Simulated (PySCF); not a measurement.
CH6O2SeSi.
Numbering: `[CH3:1][O:2][Si@@H:3]([OH:4])[SeH:5]` (hydrogens: H6, H7, H8 on C1; H9 on Si3; H10 on O4; H11 on Se5)

A PySCF run (density fitting, gas phase, GFN2-xTB geometry) gave HOMO -7.04 eV, LUMO 0.01 eV, dipole 1.13 D and E = -2882.185 Eh.

Question: Which of these levels was it?
A. PBE0/def2-TZVP
B. X3LYP/ANO-RCC-VDZP
C. PBE0/pcSseg-1
D. PBE0/def2-SVPD

Answer: D. It is PBE0/def2-SVPD. All candidates on this geometry:

```json
{"level and settings": "X3LYP/ANO-RCC-VDZP, grid level 4", "kind": "global hybrid", "basis functions": "117", "SCF cycles": "12", "E (Eh)": "-2864.5396", "HOMO (eV)": "-6.85", "LUMO (eV)": "-0.24", "dipole (D)": "1.17"}
{"level and settings": "PBE0/def2-SVPD", "kind": "global hybrid", "basis functions": "179", "SCF cycles": "11", "E (Eh)": "-2882.1850", "HOMO (eV)": "-7.04", "LUMO (eV)": "0.01", "dipole (D)": "1.13"}
{"level and settings": "PBE0/def2-TZVP, grid level 4, fitting basis def2-qzvpp-jkfit", "kind": "global hybrid", "basis functions": "214", "SCF cycles": "10", "E (Eh)": "-2882.7982", "HOMO (eV)": "-7.02", "LUMO (eV)": "0.24", "dipole (D)": "1.16"}
{"level and settings": "PBE0/pcSseg-1", "kind": "global hybrid", "basis functions": "146", "SCF cycles": "12", "E (Eh)": "-2882.4102", "HOMO (eV)": "-6.98", "LUMO (eV)": "0.31", "dipole (D)": "1.14"}
```

The nearest other candidate, by the summed differences of HOMO and LUMO, is PBE0/def2-TZVP: its HOMO differs by +0.02 eV and its LUMO by +0.23 eV. Cycle counts include a coarse-grid stage where the run had one. ANO-RCC sets were contracted for a scalar-relativistic Hamiltonian, but ran non-relativistically here.

Shape of the structure used: `[CH3:1][O:2][Si@@H:3]([OH:4])[SeH:5]`: C1–O2–Si3–O4 -167°, H–O4–Si3–O2 44°, H–Se5–Si3–O2 -165°.

Cost: 4 timed runs behind this (inputs of 11 atoms) took 14 to 42 s of wall time each, on one thread of Arm Neoverse V1. For example: PBE0/pcSseg-1 NMR shielding, 14 s; TDDFT PBE0/def2-SVPD, 19 s; PBE0/def2-TZVP NMR shielding, 42 s. Each time covers all that its run computed. The hosts were shared with other jobs.
